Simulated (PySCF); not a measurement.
Point groups of optimised structures. Computed, not measured: PBE0-D3(BJ)/def2-SVP geometry optimisation, gas phase, def2 core potentials past Kr (PySCF). The symmetry is that of the one conformer found, every atom within 0.08 Å of its image; none is proved a minimum here. Atoms past krypton carry def2 core potentials. The geometries of the anions come from a basis without diffuse functions.

Q: Point group, rotor type and polarity of [TcO4]-, `[O]=[Tc-](=[O])(=[O])=[O]`?

A: Td; spherical top; symmetry number 12; 24 operations, which sort the 5 atoms into 2 sets; dipole about the centre of mass forbidden by symmetry (computed 0.00 D); A, B, C = 4108, 4107, 4103 MHz.

Q: Point group, rotor type and polarity of SbH2(iPr) (`[H][Sb]([H])[CH](C)C`)?

A: Cs; asymmetric top; symmetry number 1; 2 operations, which sort the 13 atoms into 8 sets; dipole 0.96 D, in the ac plane, which is the mirror; A, B, C = 7377, 2105, 1760 MHz.

Q: `[CH3:1][CH2:2][N:3]([CH2:4][CH3:5])[P+:6]([CH3:7])([CH3:8])[CH3:9]` (charge +1) with C1–C2–N3–C4 -85°, C2–N3–C4–C5 -85°: symmetry, top, dipole?

A: C1; asymmetric top; symmetry number 1; this conformer is chiral (no improper operation); dipole about the centre of mass 2.83 D; A, B, C = 1443, 1181, 859.6 MHz.

Q: What symmetry has `[F:1]/[CH:2]=[CH:3]/[CH2:4][Cl:5]` with C2–C3–C4–Cl5 -114°?

A: C1; near-prolate asymmetric top; symmetry number 1; this conformer is chiral (no improper operation); dipole 1.81 D.

Q: `[CH3:1]/[C:2]([F:3])=[CH:4]/[Cl:5]` with H–C1–C2–F3 59° (nearest H): symmetry, top, dipole?

A: Cs; near-prolate asymmetric top; symmetry number 1; 2 operations, which sort the 9 atoms into 8 sets; dipole 2.60 D, in the ab plane, which is the mirror.

Cost: 5 timed runs behind this (PBE0-D3(BJ)/def2-SVP geometry optimisation; inputs of 5 to 28 atoms) took 15 s to 5.3 min of wall time each (median 23 s), on one thread of AMD EPYC 9R45 or Arm Neoverse V1 (where recorded). Some hosts were shared, so the times are rough.
